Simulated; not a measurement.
Total energies of TiHMe3 (C3H10Ti) from the program at PBE0-D4/def2-TZVP, gas phase (1 Eh = 27.2114 eV = 2625.5 kJ/mol). The reference geometry is relaxed at PBE0-D4/def2-SVP.

```xyz
14

Ti    0.0047    0.0204    0.4819
H     0.0172    0.1324    2.1918
C     1.3600   -1.3950   -0.0860
H     1.9367   -1.6150    0.8335
H     2.0494   -1.0325   -0.8670
H     0.8621   -2.3180   -0.4286
C     0.5194    1.8449   -0.2778
H     0.1955    2.5885    0.4747
H     0.0207    2.0592   -1.2380
H     1.6134    1.9140   -0.4054
C    -1.8805   -0.4811   -0.1155
H    -2.4127    0.3966   -0.5204
H    -2.3876   -0.8146    0.8107
H    -1.8982   -1.3000   -0.8537
```

| state | geometry | energy (Eh) |
| --- | --- | --- |
| charge 0 singlet | reference | -969.43610 |
| charge 1 doublet | reference | -969.08633 |
| free Ti atom (triplet) | – | -849.14317 |
| free H atom (doublet) | – | -0.50104 |
| free C atom (triplet) | – | -37.80537 |

Work out the vertical ionisation energy to the doublet.

E(charge 1 doublet) − E(charge 0 singlet) = -969.08633 − (-969.43610) = 0.34977 Eh = 9.52 eV. For comparison, −ε of the highest occupied level is 7.71 eV at this level, 1.81 eV less.

What is the binding energy per atom against free atoms?

Atoms: 1 × (-849.14317) + 10 × (-0.50104) + 3 × (-37.80537) = -967.56968 Eh. Binding: -967.56968 − (-969.43610) = 1.86642 Eh = 50.79 eV, or 3.63 eV for each of 14 atoms (no zero-point energy, no counterpoise term).

Cost: of two timed runs behind this (PBE0-D4/def2-TZVP single point; inputs of 14 atoms), the shorter needed 2.9 s of wall time and the longer 14 s, on 4 threads of Arm Neoverse V1. Launch command: `dft run in.yaml --threads 4 --pin off --events-out ev --progress --plain --max-ram 3916MiB`. The hosts were shared, and the program was a development build.
